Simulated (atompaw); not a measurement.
# Plane-wave convergence, PAW (atompaw) potential for Mo

atompaw 4.2.0.5 input, output lines left out:

```
Mo 42
GGA-PBE scalarrelativistic loggrid 1500 logderivrange -7 5 301
5 5 4 0 0 0
5 0 0
5 1 0
4 2 3
0 0 0
c
c
c
c
v
c
c
v
v
c
v
2
2.75 2.25 2.05 2.40
y
-1.4
n
n
y
-2
n
custom rrkj gramschmidtortho sinc
3 0 troulliermartins
2.75
2.75
1.95
2.75
1.90
1.90
```

The pseudo-atom Hamiltonian at the reference potential is diagonalised in spherical Bessel functions j_l(qr) that vanish at 20 bohr, with q² up to the cutoff. All-electron valence levels (Ry): 5s -1.9622, 4p -5.1464, 5p -1.5191, 4d -2.4186.

Task: How do the lowest levels (Ry) of each channel move with the cutoff, and are there ghosts?

Result:

| cutoff (Ry) | s #1 | s #2 | p #1 | p #2 | p #3 | d #1 | d #2 | f #1 | f #2 | Σ f·Δε (mRy) |
| --- | --- | --- | --- | --- | --- | --- | --- | --- | --- | --- |
| 8 | -8.9730 | -1.9619 | -3.3286 | -1.5188 | -0.7211 | -1.8087 | -0.7785 | -0.7000 | -0.4131 | 12736.5 |
| 12 | -15.3933 | -1.9622 | -4.9301 | -1.5190 | -0.7218 | -2.1262 | -0.8589 | -0.7106 | -0.4190 | 2175.0 |
| 21 | -18.2597 | -1.9623 | -5.1450 | -1.5191 | -0.7226 | -2.3998 | -0.9200 | -0.7241 | -0.4268 | 64.6 |
| 30 | -18.3529 | -1.9623 | -5.1460 | -1.5191 | -0.7232 | -2.4178 | -0.9244 | -0.7321 | -0.4316 | 4.9 |
| 45 | -18.3559 | -1.9623 | -5.1464 | -1.5191 | -0.7233 | -2.4184 | -0.9246 | -0.7356 | -0.4338 | 0.9 |
| 55 | -18.3604 | -1.9623 | -5.1464 | -1.5191 | -0.7233 | -2.4185 | -0.9246 | -0.7358 | -0.4339 | 0.4 |
| 400 | -18.3630 | -1.9623 | -5.1465 | -1.5191 | -0.7233 | -2.4185 | -0.9246 | -0.7358 | -0.4339 | 0.0 |

Result: ghost state, extra bound levels that the all-electron valence spectrum of the same l lacks: s at -249.8 eV (a true bound ghost makes a file unfit for plane-wave use); 10 mRy is reached at 30 Ry and 1 mRy at 45 Ry.

Run time: the atompaw run behind this took 1.4 s of wall time on one thread (processor not recorded).
